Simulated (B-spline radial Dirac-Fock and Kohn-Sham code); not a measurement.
## Diagram lines of Am

System: neutral americium in the configuration [Rn] 5f7 6d2 (an excited configuration).

The run's input, task.json:

```json
{"items": [{
  "Z": 95,
  "q": 0,
  "cfg": [[1, 0, 2], [2, 0, 2], [2, 1, 6], [3, 0, 2], [3, 1, 6], [3, 2, 10], [4, 0, 2], [4, 1, 6], [4, 2, 10], [4, 3, 14], [5, 0, 2], [5, 1, 6], [5, 2, 10], [5, 3, 7], [6, 0, 2], [6, 1, 6], [6, 2, 2]],
  "A": 243,
  "rrms": 5.9048,
  "do": ["binding"]
}]}
```

Launch: `python xray_run.py task.json out`

Calculated with an atomic code on a B-spline grid, using Dirac-Fock energy differences between relaxed states, corrected for Breit and QED terms. A line energy is the difference of two single-hole energies; the list is a selection of electric-dipole transitions between resolved j subshells. Correlation energy is missing from these numbers.

| line | energy (eV) | wavelength (Å) |
| --- | --- | --- |
| K-N3 | 123798.5 | 0.10015 |
| K-N2 | 123520.5 | 0.10038 |
| K-M3 | 120261.0 | 0.10310 |
| K-M2 | 119220.5 | 0.10400 |
| K-L3 | 106460.1 | 0.11646 |
| K-L2 | 102019.4 | 0.12153 |
| L1-O3 | 23580.3 | 0.52580 |
| L2-O4 | 22827.0 | 0.54315 |
| L1-N3 | 22641.7 | 0.54759 |
| L1-N2 | 22363.7 | 0.55440 |
| L2-N4 | 22062.4 | 0.56197 |
| L2-N1 | 21322.6 | 0.58147 |
| L1-M3 | 19104.2 | 0.64899 |
| L2-M4 | 18851.3 | 0.65769 |
| L3-O5 | 18396.4 | 0.67396 |
| L3-O1 | 18137.0 | 0.68360 |
| L1-M2 | 18063.8 | 0.68637 |
| L3-N5 | 17672.3 | 0.70157 |
| L3-N4 | 17621.7 | 0.70359 |
| L3-N1 | 16881.9 | 0.73442 |
| L2-M1 | 16810.4 | 0.73754 |
| L3-M5 | 14615.3 | 0.84832 |
| L3-M4 | 14410.6 | 0.86037 |
| L3-M1 | 12369.7 | 1.0023 |
| M3-N5 | 3871.4 | 3.2026 |
| M4-N6 | 3636.4 | 3.4095 |
| M5-N7 | 3444.8 | 3.5992 |
| M5-N6 | 3431.7 | 3.6129 |
| M5-N3 | 2723.1 | 4.5530 |
| M4-N2 | 2649.7 | 4.6791 |
